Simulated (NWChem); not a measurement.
|  | SMILES | formula | geometry optimised at |
|---|---|---|---|
| A | [F][Ti]([Cl])=[O] | TiOClF | PBE0/def2-SVP |
| B | N[Se]O | NH3SeO | B3LYP/6-31G* (spherical d) |
| C | [OH][SnH]([F])[F] | SnH2OF2 | PBE0/def2-SVP |
| D | [SH][Cd][Cl] | CdHSCl | PBE0/def2-SVP |

Rank by vertical ionisation energy (ΔSCF), lowest first, as NWChem gives it at B3LYP/def2-SVP; def2 core potentials past Kr. Flexible species stand in one conformer each, which need not be the lowest.

B (8.98 eV), D (9.62 eV), A (11.57 eV), C (12.05 eV)
